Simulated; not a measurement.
Ideal-gas functions of CH3NSSi, SMILES `N=C1[SiH2]S1` at 800 K and 1 bar, from a frequency run at PBE0-D4/def2-TZVP.

Molar mass 89.19 g/mol, point group Cs (symmetry number 1), electronic degeneracy 1, moments of inertia 76.192, 107.184, 177.226 u Å². Harmonic wavenumbers (cm⁻¹, unscaled): 327, 346, 421, 565, 597, 607, 671, 723, 855, 952, 1161, 1764, 2249, 2269, 3463.

Use S(trans) = R[1.5 ln M + 2.5 ln T − 1.1517]; rotational temperatures θ = 24.2544 K / I; S(rot) = R[ln(√π/σ · √(T³/θAθBθC)) + 1.5]; for each mode x = 1.438777 ν̃/T, S = R[x/(eˣ − 1) − ln(1 − e⁻ˣ)] and H = RT x/(eˣ − 1); 1 cm⁻¹ = 0.0119627 kJ/mol; R = 8.31446 J/(mol·K).

Task: By hand: the entropy, in J/(mol·K).

Result: Translation 185.4. Rotation: θ = 0.3183, 0.2263, 0.1369 K, giving 119.8. Vibration, mode by mode: 12.85, 12.39, 10.82, 8.53, 8.11, 7.99, 7.24, 6.69, 5.51, 4.79, 3.56, 1.51, 0.75, 0.72, 0.12, in all 91.6. Electronic 0.0. Sum 396.8 J/(mol·K).

Task: By hand: H − E and G − E in kJ/mol, counted from the electronic energy.

Result: Zero-point energy ½ × 16970 × 0.0119627 = 101.5; thermal vibration 41.2; translation, rotation and pV give 4 RT = 26.6. H − E = 169.3 kJ/mol, and G − E = 169.3 − 800 × 396.8/1000 = -148.1 kJ/mol.

Vibration gives 23 % of the entropy. The sum counts one conformer and one mirror image; others add a mixing term.

Wall times of runs on this molecule (7 atoms): PBE0-D4/def2-TZVP relaxation, 23 s; PBE0-D4/def2-TZVP vibrational analysis, 89 s. They ran on 2 threads of Arm Neoverse V2. The hosts were shared, so the times are rough. The program was a development build.
